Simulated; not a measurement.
Results of a calculation; reference values are marked as such.
Species: the lawrencium ion Lr27+. Configuration: [Xe] 4f14 5d7 6p1 (not the ground configuration). Code: a radial shooting solver on a logarithmic mesh with Libxc functionals. Model: scalar-relativistic Kohn-Sham, BLYP, spin-polarised, spherical densities, point nucleus; open shells are filled with parallel spins first (spin-orbit coupling, left out, can overturn this in heavy ions).

Normalised radial functions P(r) = r R(r), r in bohr:

r,5s up
0.0005603,0.1720
0.0008493,0.2171
0.001287,0.2680
0.001952,0.3190
0.002958,0.3577
0.004485,0.3606
0.006798,0.2916
0.01031,0.1120
0.01562,-0.1808
0.02368,-0.4723
0.0359,-0.4732
0.05441,0.0691
0.08249,0.7150
0.125,0.2690
0.1895,-0.9507
0.2873,-0.3063
0.4356,1.5391
0.6603,1.2619
1.001,0.2318
1.517,0.0072
2.3,0.0000

5s up: eigenvalue -1192.7 eV, 4 radial nodes at r = 0.0123, 0.0524, 0.137, 0.306 bohr, <r> = 0.517 bohr, 90 % of the charge inside 0.723 bohr.

Timing: the calculation behind this took 0.35 s (wall time) on one thread (processor not recorded).
